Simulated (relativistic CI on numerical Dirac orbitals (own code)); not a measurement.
**One change at a time: Rg¹¹⁺**

Base calculation: Dirac-Coulomb-Breit CI, separate exchange-only KLI orbitals for each configuration, model QED (radiative potential, 1s self-energy scaled to tabulated hydrogen-like ionisation energies up to Z = 110 and extrapolated), unscaled Slater integrals.

Configurations in the expansion (outside the closed core [Xe] 4f14 5d10): 5f¹⁴6s²6p⁶, 5f¹⁴6s²6p⁵6d, 5f¹⁴6s²6p⁵6f, 5f¹³6s²6p⁶6d, 5f¹⁴6s6p⁶6d, 5f¹⁴6s²6p⁵7s, 5f¹³6s²6p⁶5g, 5f¹³6s²6p⁶7s, 5f¹⁴6s²6p⁵6g, 5f¹⁴6s²6p⁵7p, 5f¹⁴6s6p⁶6f, 5f¹³6s²6p⁶7p, 5f¹³6s²6p⁶6f, 5f¹⁴6s²6p⁵7d, 5f¹⁴6s²6p⁵5g, 5f¹⁴6s6p⁶6g, 5f¹⁴6s²6p⁵8s, 5f¹³6s²6p⁶7d, 5f¹⁴6p⁶6d², 5f¹⁴6p⁵6d³, 5f¹⁴6p⁵6d²6f, 5f¹³6p⁶6d³, 5f¹⁴6p⁵6d²7s, 5f¹³6p⁶5g6d². Double excitations out of closed p, d and f shells are left out; levels of such configurations are missing from the list, as are those of other unlisted configurations, and high levels can miss mixing partners. Some configurations lack a partner that the ground configuration has and come out too high, among them 5f¹³6s²6p⁶7s, 5f¹⁴6s²6p⁵6g, 5f¹⁴6s²6p⁵7p, 5f¹³6s²6p⁶7p, 5f¹³6s²6p⁶6f.

Variants: (1) one mean potential for all configurations; (2) non-relativistic limit. Shifts of the energy above 5f¹⁴6s²6p⁶ ¹S0, in cm⁻¹, for the lowest level and the first level of each name with at least 55 % of one term (blank where a level changes its place among those of its configuration and J or its character, or is not in the variant):

```csv
Level,Base,Δ(1),Δ(2)
5f¹⁴6s²6p⁶ ¹S0,0,0,0
5f¹⁴6s²6p⁵6d ³P°0,379046,-765,-21445
5f¹⁴6s²6p⁵6d ³P°1,391331,-762,-33730
5f¹⁴6s²6p⁵6d ³F°3,401638,-759,-34031
5f¹⁴6s²6p⁵6d ³D°2,405441,-769,
5f¹⁴6s²6p⁵6d ³F°4,430098,-731,-62492
5f¹⁴6s²6p⁵6d ³D°3,452779,-763,-61267
5f¹⁴6s²6p⁵7s ³P°2,574146,+1155,+141766
5f¹⁴6s²6p⁵7s ¹P°1,587003,-375,
5f¹³6s²6p⁶6d ³P°1,625873,+7087,+147264
5f¹³6s²6p⁶6d ³H°6,625920,+7026,+157430
5f¹³6s²6p⁶6d ³H°4,632779,+7184,
5f¹³6s²6p⁶6d ³G°5,639819,+7118,
5f¹³6s²6p⁶6d ³G°3,648088,+7337,+151150
```

At this charge transitions that keep the count of f electrons are usually good to a few per cent. Levels and lines within the n = 5 or 6 shells can be off by up to 10 % or somewhat more, and those that change n by about 2 %, since core polarisation is missing. Levels that differ in their count of f electrons can be misplaced by several ten thousand cm⁻¹, since the correlation energy of f electrons is missing or only estimated; rates across such gaps can be off by orders of magnitude.

Ionisation energy from one configuration of each of the two ions, the ground ones as tabulated or assumed: base 240.696 eV.

LS names give the leading component of a level, which can be under half, so a name can repeat, a term be missing and a line seem to break the LS rules.

Run times: 3 timed runs behind this took 2.2 to 4.7 s of wall time each, on one thread of Arm Neoverse V1. The hosts were shared, so the times are rough.
